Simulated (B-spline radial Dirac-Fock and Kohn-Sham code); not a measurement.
## Es: eigenvalues, ΔSCF and the reference

System: atomic einsteinium in the configuration [Rn] 5f11 6d2 (an excited configuration).

The density-functional columns are spherical, spin-unpolarised Dirac-Kohn-Sham results without Breit or QED terms: −ε is minus the orbital energy of the initial state and ΔSCF the difference of two total energies. The reference in the last column comes from relaxed Dirac-Fock hole states (ΔSCF) with Breit and QED corrections and a finite nucleus. All numbers are from a radial finite-basis atomic code, in eV; a selection of levels is shown. For the 1s level of heavy atoms much of the gap between ΔSCF and the reference is the Breit and QED part, -956.0 eV here; for other levels the error of the functional can be larger.

```
     level    LDA −ε  LDA ΔSCF  Dirac-Fock
    K (1s)  138488.0  139357.5    138395.5
   L1 (2s)   26615.3   26781.1     26794.9
L2 (2p1/2)   25776.5   25998.4     25867.1
L3 (2p3/2)   20233.3   20394.9     20385.5
   M1 (3s)    6871.3    6918.2      6991.3
M2 (3p1/2)    6477.9    6529.7      6569.4
M3 (3p3/2)    5176.4    5218.5      5272.1
M4 (3d3/2)    4551.9    4604.2      4621.8
M5 (3d5/2)    4299.7    4348.8      4373.5
   N1 (4s)    1821.0    1839.2      1891.4
N2 (4p1/2)    1637.8    1656.3      1696.2
N3 (4p3/2)    1285.9    1301.7      1342.7
N4 (4d3/2)     994.7    1011.0      1036.0
N5 (4d5/2)     931.9     947.5       972.8
   O1 (5s)     416.3     424.0       441.7
O2 (5p1/2)     340.8     348.2       360.2
O3 (5p3/2)     249.9     256.4       271.2
O4 (5d3/2)     138.9     145.0       150.1
O5 (5d5/2)     125.4     131.4       136.7
 O6,7 (5f)      4.47      9.09        5.63
   P1 (6s)     57.69     62.06       64.11
P2 (6p1/2)     35.37     39.48       38.41
P3 (6p3/2)     21.62     25.32       24.29
 P4,5 (6d)      1.07      3.35        2.13
```

Values without a named source are computed, but for edge energies of neutral atoms, which are taken from tables.
